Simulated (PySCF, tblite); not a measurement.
Species: C4H3F2NO2.
Cartesian coordinates in Å at the GFN2-xTB level; atoms count from 1:
```xyz
12
C4H3F2NO2 angstrom
N     -2.0069    1.2377    2.0993
C     -1.8273    0.5595    1.1988
C     -1.6160   -0.2668    0.0472
O     -1.1235   -1.5787    0.2457
C     -0.2484   -0.6998   -0.3157
O      0.8274   -0.3178    0.4838
C      1.8433    0.3020   -0.1662
F      2.7953    0.5760    0.7175
F      1.4348    1.4853   -0.6929
H     -2.3660   -0.1632   -0.7346
H      0.0111   -0.8482   -1.3647
H      2.2775   -0.2868   -1.0001
```

Method: wB97X-D/def2-SVPD in PySCF (dipole) on a GFN2-xTB geometry, gas phase.

Masses are those of the commonest isotopes; rigid-rotor values at the optimised geometry. The values belong to one conformer with, in the numbering `[N:1]#[C:2][C@@H:3]1[O:4][C@@H:5]1[O:6][CH:7]([F:8])[F:9]`, O4–C5–O6–C7 166°, C5–O6–C7–F8 -179°.

(1) Give the principal moments of inertia and the rotational constants in MHz.

(2) What kind of rotor is it?

(3) What does the inertial defect say?

(4) Give the other two planar moments, Paa and Pbb, and the rms extents of the mass along the axes.

(5) Which lines would a microwave search look for?

(6) Estimate the classical rotational partition function at 50 K, 298.15 K and 500 K.

## Answers

(1) Ia = 182.89, Ib = 475.91, Ic = 549.98 u·Å²; 505379 MHz·u·Å²/I gives A = 2763, B = 1062, C = 918.9 MHz.

(2) An asymmetric top; Ray's κ = -0.845.

(3) Not planar: Δ = Ic − Ia − Ib = -108.83 u·Å². For a rigid frame Δ = −2 Σ m c², so Σ m c² = 54.41 u·Å² lies off the ab plane: 3.14 from hydrogen and 51.27 from heavier atoms. The atom farthest from that plane is 1.43 Å away.

(4) Paa = Σ m a² = (Ib + Ic − Ia)/2 = 421.50 and Pbb = Σ m b² = (Ia + Ic − Ib)/2 = 128.48 u·Å². With the mass M = 135.01 u, the rms extents √(P/M) along a, b and c are 1.77, 0.98, 0.63 Å.

(5) The dipole components are |μa| = 0.93 D, |μb| = 4.29 D, |μc| = 2.97 D. The squared components, which scale the intensities, stand as 0.05 : 1.00 : 0.48 (a : b : c). Some lines, for components of 0.1 D or more:

```json
{"type": "c", "branch": "Q", "J(Ka,Kc)": "3(1,3) ← 3(0,3)", "MHz": "1382", "lower level (cm⁻¹)": "0.395"}
{"type": "c", "branch": "Q", "J(Ka,Kc)": "1(1,1) ← 1(0,1)", "MHz": "1701", "lower level (cm⁻¹)": "0.066"}
{"type": "b", "branch": "Q", "J(Ka,Kc)": "2(1,1) ← 2(0,2)", "MHz": "1996", "lower level (cm⁻¹)": "0.198"}
{"type": "a", "branch": "R", "J(Ka,Kc)": "2(1,2) ← 1(1,1)", "MHz": "3819", "lower level (cm⁻¹)": "0.123"}
{"type": "a", "branch": "R", "J(Ka,Kc)": "2(0,2) ← 1(0,1)", "MHz": "3953", "lower level (cm⁻¹)": "0.066"}
{"type": "a", "branch": "R", "J(Ka,Kc)": "2(1,1) ← 1(1,0)", "MHz": "4105", "lower level (cm⁻¹)": "0.128"}
{"type": "c", "branch": "Q", "J(Ka,Kc)": "2(2,1) ← 2(1,1)", "MHz": "5104", "lower level (cm⁻¹)": "0.265"}
{"type": "a", "branch": "R", "J(Ka,Kc)": "3(0,3) ← 2(0,2)", "MHz": "5908", "lower level (cm⁻¹)": "0.198"}
{"type": "b", "branch": "R", "J(Ka,Kc)": "4(0,4) ← 3(1,3)", "MHz": "6457", "lower level (cm⁻¹)": "0.441"}
{"type": "c", "branch": "R", "J(Ka,Kc)": "3(1,2) ← 2(0,2)", "MHz": "8147", "lower level (cm⁻¹)": "0.198"}
{"type": "b", "branch": "R", "J(Ka,Kc)": "2(2,1) ← 1(1,0)", "MHz": "9209", "lower level (cm⁻¹)": "0.128"}
{"type": "b", "branch": "R", "J(Ka,Kc)": "2(2,0) ← 1(1,1)", "MHz": "9360", "lower level (cm⁻¹)": "0.123"}
{"type": "c", "branch": "R", "J(Ka,Kc)": "4(1,3) ← 3(0,3)", "MHz": "10430", "lower level (cm⁻¹)": "0.395"}
{"type": "b", "branch": "R", "J(Ka,Kc)": "3(2,2) ← 2(1,1)", "MHz": "11046", "lower level (cm⁻¹)": "0.265"}
{"type": "c", "branch": "R", "J(Ka,Kc)": "3(2,1) ← 2(1,1)", "MHz": "11089", "lower level (cm⁻¹)": "0.265"}
{"type": "b", "branch": "R", "J(Ka,Kc)": "3(2,1) ← 2(1,2)", "MHz": "11519", "lower level (cm⁻¹)": "0.250"}
{"type": "b", "branch": "Q", "J(Ka,Kc)": "4(4,0) ← 4(3,1)", "MHz": "12393", "lower level (cm⁻¹)": "1.194"}
{"type": "b", "branch": "Q", "J(Ka,Kc)": "4(4,1) ← 4(3,2)", "MHz": "12395", "lower level (cm⁻¹)": "1.194"}
{"type": "b", "branch": "R", "J(Ka,Kc)": "4(2,2) ← 3(1,3)", "MHz": "13797", "lower level (cm⁻¹)": "0.441"}
{"type": "c", "branch": "R", "J(Ka,Kc)": "3(3,1) ← 2(2,1)", "MHz": "14812", "lower level (cm⁻¹)": "0.435"}
{"type": "b", "branch": "R", "J(Ka,Kc)": "3(3,0) ← 2(2,1)", "MHz": "14812", "lower level (cm⁻¹)": "0.435"}
{"type": "c", "branch": "R", "J(Ka,Kc)": "4(3,1) ← 3(2,1)", "MHz": "16768", "lower level (cm⁻¹)": "0.634"}
{"type": "b", "branch": "R", "J(Ka,Kc)": "4(3,1) ← 3(2,2)", "MHz": "16811", "lower level (cm⁻¹)": "0.633"}
{"type": "b", "branch": "R", "J(Ka,Kc)": "4(4,1) ← 3(3,0)", "MHz": "20334", "lower level (cm⁻¹)": "0.929"}
```

(6) Point group C1, symmetry number σ = 1; q = (√π/σ)·√((kT/h)³/(ABC)), k/h = 20836.6 MHz/K: 36300 at 50 K, 529000 at 298.15 K, 1150000 at 500 K.

Its lowest GFN2-xTB frequency is 20i cm⁻¹, too small to tell a flat minimum from a shallow saddle. Constants of a rigid frame at the computed geometry: no zero-point averaging, no centrifugal distortion. Quadrupole hyperfine structure (14N) is left out.

Wall time with 12 atoms in the input: TDDFT wB97X-D/def2-SVPD in PySCF, 97 s, on one thread of Arm Neoverse N1. The hosts were shared with other jobs.
